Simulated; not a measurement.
Species: Se4+. Configuration: [Ar] 3d10 4s2 (the NIST ground configuration). All-electron calculation, Dirac Kohn-Sham, HCTH/407, spin-unpolarised, spherical densities, point nucleus. Program: a radial shooting solver on a logarithmic mesh with Libxc functionals.

Radial electron density D(r) = 4 pi r^2 rho(r):

| r (bohr) | D(r) (e/bohr) |
|---|---|
| 0.004819 | 6.491 |
| 0.005477 | 7.955 |
| 0.006275 | 9.807 |
| 0.007132 | 11.86 |
| 0.008171 | 14.38 |
| 0.009287 | 17.09 |
| 0.01064 | 20.30 |
| 0.01209 | 23.58 |
| 0.01385 | 27.26 |
| 0.01575 | 30.76 |
| 0.0179 | 34.14 |
| 0.0205 | 37.37 |
| 0.0233 | 39.82 |
| 0.0267 | 41.57 |
| 0.03035 | 42.22 |
| 0.03477 | 41.81 |
| 0.03951 | 40.48 |
| 0.04527 | 38.41 |
| 0.05145 | 36.35 |
| 0.05848 | 34.82 |
| 0.067 | 34.43 |
| 0.07614 | 35.66 |
| 0.08724 | 38.67 |
| 0.09915 | 42.55 |
| 0.1136 | 46.67 |
| 0.1291 | 49.22 |
| 0.1479 | 49.28 |
| 0.1681 | 46.39 |
| 0.1911 | 41.14 |
| 0.2189 | 34.56 |
| 0.2488 | 29.35 |
| 0.285 | 26.56 |
| 0.324 | 26.96 |
| 0.3712 | 29.55 |
| 0.4218 | 32.12 |
| 0.4833 | 32.95 |
| 0.5493 | 30.95 |
| 0.6243 | 26.49 |
| 0.7153 | 20.29 |
| 0.8129 | 14.49 |
| 0.9314 | 9.473 |
| 1.059 | 6.204 |
| 1.213 | 4.085 |
| 1.378 | 2.914 |
| 1.579 | 2.082 |
| 1.795 | 1.449 |
| 2.04 | 0.9120 |
| 2.337 | 0.4840 |
| 2.656 | 0.2269 |
| 3.043 | 0.08126 |
| 3.459 | 0.02406 |
| 3.963 | 0.004916 |
| 4.504 | 0.0008166 |

D(r) has 3 maxima, at r = 0.0308, 0.139, 0.472 bohr, and minima at 0.0649, 0.297 bohr, inside which lie 2.09, 10.99 electrons.

Timing: the run behind this took 0.17 s of wall time on one thread (processor not recorded).
